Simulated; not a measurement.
Polarisability of the bismuth ion Bi3+, [Hg], at imaginary frequency. Calculated with a radial shooting solver on a logarithmic mesh with Libxc functionals: scalar-relativistic Kohn-Sham, LDA (Slater exchange, Perdew-Wang correlation), spin-polarised, spherical densities, finite nucleus; Fermi nuclear charge, rms radius 5.5211 fm. Response by self-consistent Sternheimer equations with the Hartree and adiabatic LDA kernel, the relativistic mass of each level held fixed and spin-orbit coupling left out.

| w (hartree) | alpha1(iw) (bohr^3) | alpha2(iw) (bohr^5) |
|---|---|---|
| 0.00266 | 9.389 | 25.41 |
| 0.0143 | 9.384 | 25.40 |
| 0.0360 | 9.360 | 25.37 |
| 0.0697 | 9.283 | 25.29 |
| 0.118 | 9.093 | 25.07 |
| 0.186 | 8.701 | 24.60 |
| 0.280 | 8.009 | 23.66 |
| 0.413 | 6.971 | 21.94 |
| 0.605 | 5.682 | 19.12 |
| 0.892 | 4.335 | 15.14 |
| 1.35 | 3.080 | 10.57 |
| 2.12 | 1.963 | 6.371 |
| 3.59 | 1.032 | 3.174 |
| 6.94 | 0.4005 | 1.148 |
| 17.5 | 0.09827 | 0.2221 |

Static values: alpha1 = 9.389 bohr^3 (1.391 angstrom^3; uncoupled 17.94), alpha2 = 25.41 bohr^5, alpha3 = 163.6 bohr^7. C6 = 57.58, C8 = 890.3, triple-dipole C9 = 361.5 atomic units. One-pole (London) frequency 4 C6 / (3 alpha1^2) = 0.871 hartree, against 1.487 for minus the highest occupied eigenvalue.

The run behind this took 3.4 s on one thread (processor not recorded).
